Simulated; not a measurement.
Cs4+, 51 electrons, occupied as [Kr] 4d10 5s2 5p3.

Method: scalar-relativistic Kohn-Sham, SCAN, spin-unpolarised, spherical densities, finite nucleus; meta-GGA in the generalised Kohn-Sham scheme; Fermi nuclear charge, rms radius 4.8041 fm; computed with a radial shooting solver on a logarithmic mesh with Libxc functionals.

Energy parts (hartree):
total: -7784.1722
kinetic: 8201.6212
electron-nucleus: -18754.5489
Hartree: 2960.4576
exchange-correlation: -191.7020

Orbitals (lengths in bohr, moments of r in powers of bohr; r(90%) holds 90 % of the orbital's charge):
[
 {"orbital": "1s", "occ.": "2", "eigenvalue (hartree)": "-1319.407", "<1/r>": "59.39", "<r^4>": "2.249e-06", "r(90%)": "0.0470"},
 {"orbital": "2s", "occ.": "2", "eigenvalue (hartree)": "-209.0210", "<1/r>": "13.66", "<r^4>": "0.0003776", "r(90%)": "0.173"},
 {"orbital": "2p", "occ.": "6", "eigenvalue (hartree)": "-187.5282", "<1/r>": "13.00", "<r^4>": "0.0002748", "r(90%)": "0.160"},
 {"orbital": "3s", "occ.": "2", "eigenvalue (hartree)": "-45.01990", "<1/r>": "4.933", "<r^4>": "0.01572", "r(90%)": "0.438"},
 {"orbital": "3p", "occ.": "6", "eigenvalue (hartree)": "-38.04618", "<1/r>": "4.676", "<r^4>": "0.01652", "r(90%)": "0.445"},
 {"orbital": "3d", "occ.": "10", "eigenvalue (hartree)": "-27.84170", "<1/r>": "4.423", "<r^4>": "0.01419", "r(90%)": "0.428"},
 {"orbital": "4s", "occ.": "2", "eigenvalue (hartree)": "-9.88493", "<1/r>": "2.012", "<r^4>": "0.4319", "r(90%)": "0.998"},
 {"orbital": "4p", "occ.": "6", "eigenvalue (hartree)": "-7.64014", "<1/r>": "1.853", "<r^4>": "0.5784", "r(90%)": "1.08"},
 {"orbital": "4d", "occ.": "10", "eigenvalue (hartree)": "-4.36305", "<1/r>": "1.589", "<r^4>": "1.070", "r(90%)": "1.26"},
 {"orbital": "5s", "occ.": "2", "eigenvalue (hartree)": "-2.45202", "<1/r>": "0.7978", "<r^4>": "13.09", "r(90%)": "2.35"},
 {"orbital": "5p", "occ.": "3", "eigenvalue (hartree)": "-1.87954", "<1/r>": "0.7017", "<r^4>": "21.25", "r(90%)": "2.65"}
]

The highest occupied level is 5p at -51.145 eV. For comparison, the ionisation energy in NIST's Atomic Spectra Database is 56 eV (theoretical). In exact Kohn-Sham theory the highest level is minus the ionisation energy, but local and semilocal functionals leave it too shallow, through self-interaction and a potential that decays too fast; potentials with the right tail come closer. The electron density at the nucleus is 3.064e+05 e/bohr^3 (large components only).

Beside tabulated values, note that spin-unpolarised runs miss the spin-polarisation part of the exchange energy of open shells.

The calculation behind this took 0.13 s (wall time) on one thread (processor not recorded).
